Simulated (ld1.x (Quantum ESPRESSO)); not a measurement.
## U (Z = 92): excitation energies, all-electron against PAW

```json
{
 "Element": "uranium (U)",
 "Generator": "ld1.x (Quantum ESPRESSO) 7.5",
 "Type": "PAW",
 "Functional": "PBE",
 "Relativity": "fully relativistic",
 "Frozen core": "[Xe] 4f14",
 "Valence charge": "24",
 "Reference configuration": "5d10 5f3 6s2 6p6 6d1 7s1.5 7p0.5",
 "Partial waves": "6s (bound): rcut 2.15, rcutus 2.55 bohr; 7s (bound): rcut 2.15, rcutus 2.55 bohr; 6p (bound): rcut 2.35, rcutus 2.65 bohr; 7p (bound): rcut 2.35, rcutus 2.65 bohr; 5d (bound): rcut 1.15, rcutus 1.60 bohr; 6d (bound): rcut 1.15, rcutus 1.60 bohr; 5f (bound): rcut 1.50, rcutus 1.65 bohr; 5f channel at 1.3 Ry: rcut 1.50, rcutus 1.65 bohr",
 "Local potential": "all-electron potential smoothed inside 2.20 bohr (lloc = -1)",
 "Core correction": "a·sin(br)/r model core inside 1.35 bohr",
 "Augmentation charge": "PSQ, radius 1.30 bohr"
}
```

Open shells are filled in proportion to 2j + 1 (rel_dist='average').

Energies are relative to the spin-unpolarised reference configuration 5d10 5f3 6s2 6p6 6d1 7s1.5 7p0.5; without spin polarisation the order of configurations can differ from experiment.

| valence configuration | charge | ΔE all-electron (eV) | error AE − PS (meV) |
| --- | --- | --- | --- |
| 5d10 5f3 6s2 6p6 6d1 7s2 7p0 | 0 | -1.537 | 0.0 |
| 5d10 5f3 6s2 6p6 6d1 7s1 7p0 | +1 | 5.178 | 0.0 |
| 5d10 5f3 6s2 6p6 6d1 7s0 7p0 | +2 | 17.226 | 0.0 |
| 5d10 5f4 6s2 6p6 6d0 7s2 7p0 | 0 | -1.491 | +7.6 |
| 5d10 5f3 6s2 6p6 6d0 7s2 7p1 | 0 | -0.015 | 0.0 |
| 5d10 5f3 6s2 6p6 6d1 7s1 7p1 | 0 | 1.587 | +0.1 |
| 5d10 5f2 6s2 6p6 6d1 7s2 7p0 | +1 | 6.754 | +16 |

The ghost test of this file was not conclusive.

Timing: the calculation behind this needed 4.8 s of wall time on one thread (processor not recorded).
